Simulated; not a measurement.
Values are calculated unless marked as measured or tabulated.
Isoelectronic series with 42 electrons, all held in the configuration [Kr] 4d5 5s1, which need not be the ground one along the series. Code: a radial shooting solver on a logarithmic mesh with Libxc functionals. Model: scalar-relativistic Kohn-Sham, r2SCAN, spin-unpolarised, spherical densities, finite nucleus; meta-GGA in the generalised Kohn-Sham scheme; Fermi nuclear charge, rms radius of each element as measured or else 0.836 A^(1/3) + 0.57 fm. Total energies (hartree) and mean radii <r> (bohr):

ion    E (hartree)      4d      5s
Mo     -4049.12952   1.992   3.611
Sn8+   -6156.89938  0.9432   1.678
Ce16+   -8764.3022  0.6695   1.170
Dy24+  -11895.1849  0.5247  0.9061
W32+   -15582.5219  0.4326  0.7387
Pb40+  -19869.8110  0.3683  0.6212
Th48+  -24814.4584  0.3206  0.5332
Cf56+  -30496.2103  0.2836  0.4640
Sg64+  -37023.9627  0.2541  0.4076
Fl72+  -44555.6651  0.2299  0.3601

4d drops below 5s between Mo and Sn8+.

Cost: 10 timed runs behind this took 0.11 to 0.14 s of wall time each (median 0.12 s), on one thread (processor not recorded).
